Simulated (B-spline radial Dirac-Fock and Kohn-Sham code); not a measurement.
Sg⁴⁺: non-radiative channels of the N6 vacancy

System: seaborgium as Sg⁴⁺, configuration 1s2 2s2 2p6 3s2 3p6 3d10 4s2 4p6 4d10 4f14 5s2 5p6 5d10 5f14 6s2 6p6 6d2 (predicted ground configuration).

Calculated with an atomic code on a B-spline grid, using independent-particle radiative and Coulomb Auger rates from relativistic LDA hole-state orbitals, with Dirac-Fock energies. Kinetic energies are configuration averages from the vacuum level; the two-hole energies are estimated from single-hole states.

| transition | kinetic energy (eV) | width (meV) | share (%) |
| --- | --- | --- | --- |
| N6-O2O5 | 12.47 | 43.0 | 3.6 |
| N6-O1O6 | 83.42 | 93.8 | 7.8 |
| N6-O1O7 | 87.27 | 24.4 | 2.0 |
| N6-O3O4 | 134.4 | 39.6 | 3.3 |
| N6-O3O5 | 157.3 | 25.2 | 2.1 |
| N6-O2O6 | 182.0 | 86.9 | 7.2 |
| N6-O2O7 | 185.0 | 17.7 | 1.5 |
| N6-O4O5 | 299.6 | 11.3 | 0.9 |
| N6-O3O6 | 323.8 | 129 | 10.8 |
| N6-O4O6 | 469.8 | 115 | 9.6 |
| N6-O5O6 | 489.1 | 175 | 14.6 |
| N6-O6P1 | 595.4 | 16.5 | 1.4 |
| N6-O6P2 | 630.7 | 15.8 | 1.3 |
| N6-O6O6 | 657.4 | 117 | 9.7 |
| N6-O6P3 | 659.1 | 21.0 | 1.7 |
| N6-O6O7 | 660.6 | 191 | 15.9 |

The listed channels hold 93 % of the non-radiative rate. Summed by principal shells, of 1.20 eV in all: NOO 91.5 %, NOP 8.4 %.
